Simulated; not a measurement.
Reactions of ClH3S3Ti (`[SH][Ti]([SH])([SH])[Cl]`).

Program: an electronic-structure code. Geometries: PBE0-D4/def2-TZVP. ΔE: electronic, gas phase. CCSD(T)/CBS is the MP2 limit (def2-TZVPP, def2-QZVPP) plus CCSD(T) − MP2 in def2-TZVPP, frozen cores. This one scheme is used for every species. DFT in def2-TZVPP. Elements past krypton have def2 core potentials. For Sn, Ti outer-core shells are correlated without core-valence functions, which leaves a few kJ/mol of doubt a bond. Scalar relativity is left out up to krypton. Each species was taken in one conformer, which may not be the lowest.

```
                                                                                                 reaction  CCSD(T)/CBS(def2) (eV)
            `[SH][Ti]([SH])([SH])[Cl]` + `[Cl][SnH2][Cl]` → `[SH][Ti]([SH])([Cl])[Cl]` + `[SH][SnH2][Cl]`                   -0.27
                                       `[SH][Ti]([SH])([SH])[Cl]` + H–F → `[F][Ti]([SH])([SH])[SH]` + HCl                       ?
                                      `[SH][Ti]([SH])([SH])[Cl]` + H₂O → `[OH][Ti]([SH])([SH])[SH]` + HCl                    0.30
                         `[SH][Ti]([SH])([SH])[Cl]` + `OB1OC1Cl` → `[SH][Ti]([SH])([Cl])[Cl]` + `OB1OC1S`                       ?
                                      `[SH][Ti]([SH])([SH])[Cl]` + HCl → `[SH][Ti]([SH])([Cl])[Cl]` + H₂S                       ?
                                      `[SH][Ti]([SH])([SH])[Cl]` + H₂S → `[SH][Ti]([SH])([SH])[SH]` + HCl                    0.61
                 `[SH][Ti]([SH])([SH])[Cl]` + `S[SiH]1C=C1` → `[SH][Ti]([SH])([SH])[SH]` + `Cl[SiH]1C=C1`                    0.21
      `[SH][Ti]([SH])([SH])[Cl]` + `N[SiH2]S[SiH](N)F` → `[F][Ti]([SH])([SH])[SH]` + `N[SiH2]S[SiH](N)Cl`                    0.37
`[SH][Ti]([SH])([SH])[Cl]` + `[NH2][Al]([NH2])[OH]` → `[OH][Ti]([SH])([SH])[SH]` + `[NH2][Al]([NH2])[Cl]`                   -0.10
```

Problem. Fill in the missing values. (Best estimate.)

Solution. The program gave: `[SH][Ti]([SH])([SH])[Cl]` + H–F → `[F][Ti]([SH])([SH])[SH]` + HCl: -0.06 eV; `[SH][Ti]([SH])([SH])[Cl]` + `OB1OC1Cl` → `[SH][Ti]([SH])([Cl])[Cl]` + `OB1OC1S`: -0.75 eV; `[SH][Ti]([SH])([SH])[Cl]` + HCl → `[SH][Ti]([SH])([Cl])[Cl]` + H₂S: -0.54 eV.

Largest T1 diagnostic: 0.029, for `[SH][Ti]([SH])([SH])[SH]`, so its coupled-cluster energy is less sure.

Wall-clock times of runs on species here (2 to 13 atoms): CCSD(T)/def2-QZVPP single point (5 runs), 0.75 to 37 s each on 2 threads, plus one NVIDIA H100 GPU for one of the runs; MP2/def2-QZVPP single point (14 runs), 3.3 to 24 s each on 2 to 4 threads, plus one NVIDIA H100 GPU for 6 of the runs; CCSD(T)/def2-TZVPP single point (19 runs), 0.25 s to 4.9 min each on 2 to 4 threads, plus one NVIDIA H100 GPU for 7 of the runs; PBE0-D4/def2-TZVP vibrational analysis (13 runs), 0.8 s to 2.8 min each on 2 to 4 threads. They ran on various AMD EPYC, Arm Neoverse and Intel Xeon processors (where recorded). Some hosts and some GPUs were shared, so the times are rough. The program was a development build.
